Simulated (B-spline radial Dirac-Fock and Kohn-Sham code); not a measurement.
Dipole and non-dipole photoemission parameters of Hs³⁺ 4f7/2

System: the Hs³⁺ ion, configuration 1s2 2s2 2p6 3s2 3p6 3d10 4s2 4p6 4d10 4f14 5s2 5p6 5d10 5f14 6s2 6p6 6d4 7s1 (predicted ground configuration); threshold 879.2 eV (orbital energy of the model). These are calculated numbers from an atomic code on a B-spline grid; the model is Dirac-Hartree-Slater photoionisation with a Latter tail; cross sections with all multipoles, angular parameters from the dipole term and its interference with E2.

Input file task.json (cfg lists n, l and occupation; rrms is the nuclear radius in fm):

```json
{"items": [{
  "Z": 108,
  "q": 3,
  "cfg": [[1, 0, 2], [2, 0, 2], [2, 1, 6], [3, 0, 2], [3, 1, 6], [3, 2, 10], [4, 0, 2], [4, 1, 6], [4, 2, 10], [4, 3, 14], [5, 0, 2], [5, 1, 6], [5, 2, 10], [5, 3, 14], [6, 0, 2], [6, 1, 6], [6, 2, 4], [7, 0, 1]],
  "A": 269,
  "rrms": 5.9666,
  "do": "xps",
  "hv": [56.7, 67.9, 71.0, 71.4, 107.0, 109.0, 150, 200, 400, 484.0, 812.0, 966.0, 1253.6, 1590.0, 2000, 2750.0, 3220.0, 3240.0, 4000, 4080.0, 4090.0, 5470.0, 5480.0, 6000, 6440.0, 9220.0, 11700.0, 12000, 12500.0]
}]}
```

Run with: `python xray2_run.py task.json out`

```csv
hν (eV),σ (kb),β,γ,δ
966,2100,0.845,0.004,-0.001
1253.6,1260,0.434,-0.069,-0.011
1590,731,0.671,-0.106,0.008
2000,405,0.857,-0.071,0.035
2750,163,1.009,0.090,0.075
3220,?,?,?,?
3240,98.8,1.050,0.217,0.095
4000,50.3,1.071,0.414,0.124
4080,47.2,1.071,0.434,0.127
4090,46.8,1.071,0.437,0.127
5470,17.5,1.052,0.756,0.174
5480,17.4,1.052,0.758,0.175
6000,12.7,1.039,0.866,0.191
6440,9.86,1.027,0.951,0.206
9220,2.63,0.943,1.394,0.294
11700,1.05,0.874,1.686,0.369
12000,0.951,0.866,1.716,0.378
12500,0.810,0.853,1.765,0.393
```

Task: Give the values at 3220 eV.

Result: σ = 101 kb, β = 1.048, γ = 0.211, δ = 0.095.
